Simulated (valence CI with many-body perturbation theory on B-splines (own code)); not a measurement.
The numbers below are computed, except where a source is named.
**Energy levels of Lv¹²⁺**

Level of theory: configuration interaction combined with many-body perturbation theory (CI+MBPT): four valence electrons over a frozen Dirac-Fock core [Rn] 5f14, a basis of 7 s, 7 p, 8 d, 6 f, 4 g, 1 h functions for each j, with the one-electron correlation potential Σ1 (screened to all orders), the two-electron term Σ2, the three-electron term Σ3, Breit, model QED; selected single and double excitations, second order for the rest (own B-spline code, finite nucleus).

No measured levels were compared; by estimate terms of the open shell hold to 2 to 4 % of their energy, and close levels can change places. Only levels of the ground parity were solved; by the run's estimate the other parity begins above the list, which can be wrong where configurations are misplaced. The start configuration was taken from a lighter ion of the sequence.

Levels 1 to 31 of 31, with energies above the lowest level, (6d3/2^4) J=0. "Leading %" is the weight of the configuration and term that name the level; weights of strongly mixed levels are sums over their largest components and can fall short. In the jj column 3d3/2^4 stands for four electrons in 3d with j = 3/2.

```csv
No.,Configuration,Term,J,E (eV),Leading %,Second component,Leading jj,g
1,6d⁴,³P,0,0.000,59,28 % 6d⁴ ⁵D,6d3/2^4 (97 %),
2,6d⁴,⁵D,1,6.119,60,39 % 6d⁴ ³P,6d3/2^3 6d5/2 (98 %),1.500
3,6d⁴,³F,4,8.017,28,24 % 6d⁴ ³H,6d3/2^3 6d5/2 (98 %),1.077
4,6d⁴,⁵D,2,8.061,40,16 % 6d⁴ ³D,6d3/2^3 6d5/2 (90 %),1.234
5,6d⁴,³F,3,8.609,29,22 % 6d⁴ ⁵D,6d3/2^3 6d5/2 (93 %),1.144
6,6d⁴,⁵D,0,13.615,65,20 % 6d⁴ ¹S,6d3/2^2 6d5/2^2 (96 %),
7,6d⁴,⁵D,2,13.692,48,17 % 6d⁴ ³F,6d3/2^2 6d5/2^2 (92 %),1.249
8,6d⁴,³H,4,14.097,40,37 % 6d⁴ ⁵D,6d3/2^2 6d5/2^2 (97 %),1.154
9,6d⁴,⁵D,3,14.233,48,33 % 6d⁴ ³G,6d3/2^2 6d5/2^2 (92 %),1.170
10,6d⁴,³H,5,14.978,67,32 % 6d⁴ ³G,6d3/2^2 6d5/2^2 (99 %),1.087
11,6d⁴,³P,1,15.269,43,38 % 6d⁴ ³D,6d3/2^2 6d5/2^2 (94 %),1.114
12,6d⁴,¹I,6,15.536,51,48 % 6d⁴ ³H,6d3/2^2 6d5/2^2 (99 %),1.080
13,6d⁴,³F,3,15.942,44,24 % 6d⁴ ³D,6d3/2^2 6d5/2^2 (96 %),1.083
14,6d⁴,³D,2,16.076,31,30 % 6d⁴ ³F,6d3/2^2 6d5/2^2 (95 %),1.102
15,6d⁴,³G,4,16.135,55,38 % 6d⁴ ¹G,6d3/2^2 6d5/2^2 (97 %),1.035
16,6d⁴,³F,2,17.849,50,28 % 6d⁴ ³P,6d3/2^2 6d5/2^2 (95 %),0.984
17,6d⁴,³F,4,18.495,64,24 % 6d⁴ ¹G,6d3/2^2 6d5/2^2 (93 %),1.200
18,6d⁴,¹D,2,19.994,37,33 % 6d⁴ ³P,6d3/2^2 6d5/2^2 (90 %),1.149
19,6d⁴,⁵D,4,21.703,34,23 % 6d⁴ ¹G,6d3/2 6d5/2^3 (92 %),1.160
20,6d⁴,³F,3,21.749,43,28 % 6d⁴ ⁵D,6d3/2 6d5/2^3 (96 %),1.191
21,6d⁴,³P,0,21.797,61,38 % 6d⁴ ¹S,6d3/2^2 6d5/2^2 (71 %),
22,6d⁴,³D,1,22.397,53,26 % 6d⁴ ³P,6d3/2 6d5/2^3 (95 %),0.957
23,6d⁴,³G,5,22.692,67,32 % 6d⁴ ³H,6d3/2 6d5/2^3 (99 %),1.145
24,6d⁴,³H,6,22.929,51,48 % 6d⁴ ¹I,6d3/2 6d5/2^3 (99 %),1.085
25,6d⁴,³F,2,23.534,48,36 % 6d⁴ ³P,6d3/2 6d5/2^3 (92 %),1.051
26,6d⁴,³D,3,23.939,35,35 % 6d⁴ ¹F,6d3/2 6d5/2^3 (97 %),1.091
27,6d⁴,¹S,0,25.266,78,16 % 6d⁴ ³P,6d3/2 6d5/2^3 (67 %),
28,6d⁴,³P,1,25.674,88,7 % 6d⁴ ³D,6d3/2 6d5/2^3 (96 %),1.426
29,6d⁴,³F,3,25.799,66,29 % 6d⁴ ¹F,6d3/2 6d5/2^3 (98 %),1.067
30,6d⁴,¹G,4,26.066,66,23 % 6d⁴ ³F,6d3/2 6d5/2^3 (96 %),1.052
31,6d⁴,¹D,2,26.426,60,27 % 6d⁴ ³P,6d3/2 6d5/2^3 (84 %),1.130
```

The ionisation energy to 6d³ ⁴F3/2 of the next ion comes out as 205.76 eV. All 31 levels together are meant to be complete up to 27.477 eV.

The calculation behind this took 2.7 min of wall time on one thread of Arm Neoverse N1. The host was shared with other jobs.
